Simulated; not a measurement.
Values are calculated unless marked as measured or tabulated.
Dispersion coefficients C6 (hartree bohr^6) between ground-configuration atoms and ions, from the Casimir-Polder integral (3/pi) of alpha_A(iw) alpha_B(iw). Code: a radial shooting solver on a logarithmic mesh with Libxc functionals. Model: scalar-relativistic Kohn-Sham, LDA (Slater exchange, VWN5 correlation), spin-polarised, spherical densities, finite nucleus; open shells are filled with parallel spins first (spin-orbit coupling, left out, can overturn this in heavy ions); Fermi nuclear charge, rms radius of each element as measured or else 0.836 A^(1/3) + 0.57 fm. Response by self-consistent Sternheimer equations with the Hartree and adiabatic LDA kernel, the relativistic mass of each level held fixed and spin-orbit coupling left out. For heavy and open-shell atoms this level of theory can miss by tens of per cent.

\begin{tabular}{lrrrr}
C6 & Cd+ & Pd & Si & Bh3+ \\ \hline
Cd+ & 125.6 &  &  &  \\
Pd & 165.5 & 218.6 &  &  \\
Si & 199.8 & 266.7 & 342.8 &  \\
Bh3+ & 92.53 & 119.9 & 134.1 & 75.15 \\
\end{tabular}

Static polarisabilities (bohr^3): Cd+ ([Kr] 4d10 5s1) 21.06, Pd ([Kr] 4d10) 30.04, Si ([Ne] 3s2 3p2) 41.88, Bh3+ ([Rn] 5f14 6d4) 10.62. The combination rule 2 Ca Cb / ((alpha_b/alpha_a) Ca + (alpha_a/alpha_b) Cb) gives 272.2 for Pd-Si, against 266.7 from the integral.

Run times: 4 timed runs behind this needed 0.52 to 2.4 s of wall time each, on one thread (processor not recorded).
